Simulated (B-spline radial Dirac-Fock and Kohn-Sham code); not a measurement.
# Db 4p3/2: cross section and angular parameters

System: neutral dubnium, [Rn] 5f14 6d3 7s2 (predicted ground configuration); threshold 1608.7 eV (orbital energy of the model). Model: Dirac-Hartree-Slater photoionisation with a Latter tail; cross sections with all multipoles, angular parameters from the dipole term and its interference with E2. Program: a B-spline atomic structure program.

For linearly polarised light dσ/dΩ = σ/(4π) [1 + β P₂(cos θ) + (δ + γ cos²θ) sin θ cos φ], with θ from the polarisation vector and φ the angle between the beam and the projection of the electron momentum on the plane normal to the polarisation.

```tsv
hν (eV)	σ (kb)	β	γ	δ
1620	113	-0.481	-0.068	-0.003
1840	97.7	0.062	-0.022	0.205
2330	72.1	0.694	0.405	0.085
2984.4	50.7	1.040	0.424	0.025
3080	48.4	1.074	0.412	0.021
5380	18.9	1.471	0.058	-0.003
7210	?	?	?	?
8047.8	8.81	1.628	-0.057	0.013
9251.7	6.61	1.667	-0.030	0.021
```

Task: Give the values at 7210 eV.

Result: σ = 11.0 kb, β = 1.592, γ = -0.052, δ = 0.008.

Values without a named source are computed, but for edge energies of neutral atoms, which are taken from tables.
